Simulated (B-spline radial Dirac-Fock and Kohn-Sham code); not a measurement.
Elastic and transport cross sections of americium for electrons

Calculated with a radial finite-basis atomic code, using relativistic (Dirac) partial waves in the static field of the Dirac-Fock atom with Furness-McCarthy exchange, without polarisation or absorption potentials. σ_tr1 and σ_tr2 weight the cross section with 1 − P₁ and 1 − P₂ of cos θ; "backward" is the share scattered beyond 90°.

```csv
energy (eV),σ (a₀²),σ_tr1 (a₀²),σ_tr2 (a₀²),σ/σ_tr1,backward (%)
335,19.1,4.75,6.99,4.02,8.2
454,18.4,4.23,5.98,4.34,9.7
486,18.1,4.12,5.72,4.38,9.9
500,17.9,4.08,5.61,4.40,10
542,17.5,3.95,5.29,4.44,10
572,17.3,3.87,5.07,4.46,10
823,15.0,3.19,3.63,4.70,9.3
904,14.4,3.00,3.30,4.80,9.0
927,?,?,?,?,?
973,13.9,2.85,3.06,4.89,8.7
1000,13.7,2.79,2.97,4.92,8.6
```

Q: Fill in the row for 927 eV.

A: σ = 14.2 a₀², σ_tr1 = 2.95 a₀², σ_tr2 = 3.22 a₀², σ/σ_tr1 = 4.83, backward 8.9 %. The ratio σ/σ_tr1 is roughly the number of elastic collisions that randomise the direction.
